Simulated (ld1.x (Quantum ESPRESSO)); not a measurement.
## Np (Z = 93) PAW: all-electron and pseudo phase curves

* Element: neptunium
* Generator: ld1.x (Quantum ESPRESSO) 7.5
* Type: PAW
* Functional: LDA (PZ)
* Relativity: scalar-relativistic
* Frozen core: [Xe] 4f14 5d10
* Valence charge: 15
* Reference configuration: 5f4 6s2 6p6 6d1 7s0 7p0 (charge +2)
* Partial waves: 6s (bound): rcut 1.85, rcutus 2.10 bohr; 7s (bound, empty): rcut 1.85, rcutus 2.10 bohr; 6p (bound): rcut 2.45, rcutus 3.00 bohr; 7p (bound, empty): rcut 2.45, rcutus 3.00 bohr; 6d (bound): rcut 2.25, rcutus 3.05 bohr; 6d channel at 1.15 Ry: rcut 2.25, rcutus 3.05 bohr; 5f (bound): rcut 1.05, rcutus 1.15 bohr; 5f channel at 1.3 Ry: rcut 1.05, rcutus 1.15 bohr
* Local potential: all-electron potential smoothed inside 2.15 bohr (lloc = -2)
* Core correction: Bessel-smoothed model core inside 0.95 bohr
* Augmentation charge: PSQ, inside the norm-conserving radii

The phase is arctan(r·u′/u) with u = r·R(r), unwrapped; energies in Ry, scanned from -7 to 5 Ry. A pole is an energy at which the radial function vanishes at the test radius. The pseudo phase is shifted by a multiple of π to meet the all-electron one at the reference energy, and phase errors are pseudo minus all-electron; the curves can meet again beyond the range given. Levels narrower than the energy grid can be missing from the lists of poles.

Q: For each channel, where are the poles, and over which energies does the pseudopotential scatter like the atom?

A:

```csv
channel,radius (bohr),reference energy (Ry),"poles, all-electron","poles, pseudo",unbroken range about the reference energy with phases within 0.05 rad,phase error 1 Ry above the reference energy (rad)
s,3.32,-1.13,"-4.66, 0.53","-4.66, 0.50, 4.66",below 2.1,-0.001
p,3.32,-0.76,"-2.65, 2.02","-2.65, 2.39",below 3.0,+0.018
d,3.32,-1.07,"-0.47, 4.30","-0.47, 4.78",the whole range,+0.001
f,3.32,-1.30,"-1.25, 2.14","-1.25, 2.14",below 4.4,+0.000
```

Phases in the f channel:

```json
{"E (Ry)": "-7.00", "all-electron": "1.452", "pseudo": "1.452"}
{"E (Ry)": "-6.48", "all-electron": "1.447", "pseudo": "1.447"}
{"E (Ry)": "-5.96", "all-electron": "1.442", "pseudo": "1.442"}
{"E (Ry)": "-5.44", "all-electron": "1.435", "pseudo": "1.435"}
{"E (Ry)": "-4.92", "all-electron": "1.427", "pseudo": "1.427"}
{"E (Ry)": "-4.40", "all-electron": "1.418", "pseudo": "1.418"}
{"E (Ry)": "-3.88", "all-electron": "1.406", "pseudo": "1.406"}
{"E (Ry)": "-3.36", "all-electron": "1.392", "pseudo": "1.392"}
{"E (Ry)": "-2.84", "all-electron": "1.372", "pseudo": "1.372"}
{"E (Ry)": "-2.32", "all-electron": "1.342", "pseudo": "1.342"}
{"E (Ry)": "-1.80", "all-electron": "1.284", "pseudo": "1.284"}
{"E (Ry)": "-1.28", "all-electron": "-1.450", "pseudo": "-1.450"}
{"E (Ry)": "-0.76", "all-electron": "-1.881", "pseudo": "-1.881"}
{"E (Ry)": "-0.24", "all-electron": "-2.091", "pseudo": "-2.091"}
{"E (Ry)": "0.28", "all-electron": "-2.880", "pseudo": "-2.879"}
{"E (Ry)": "0.80", "all-electron": "-4.218", "pseudo": "-4.218"}
{"E (Ry)": "1.32", "all-electron": "-4.545", "pseudo": "-4.545"}
{"E (Ry)": "1.84", "all-electron": "-4.667", "pseudo": "-4.667"}
{"E (Ry)": "2.36", "all-electron": "-4.741", "pseudo": "-4.741"}
{"E (Ry)": "2.88", "all-electron": "-4.806", "pseudo": "-4.806"}
{"E (Ry)": "3.40", "all-electron": "-4.889", "pseudo": "-4.888"}
{"E (Ry)": "3.92", "all-electron": "-5.056", "pseudo": "-5.051"}
{"E (Ry)": "4.44", "all-electron": "-5.816", "pseudo": "-5.763"}
{"E (Ry)": "4.96", "all-electron": "-7.354", "pseudo": "-7.326"}
```

The run behind this needed 3.6 s of wall time on one thread (processor not recorded).
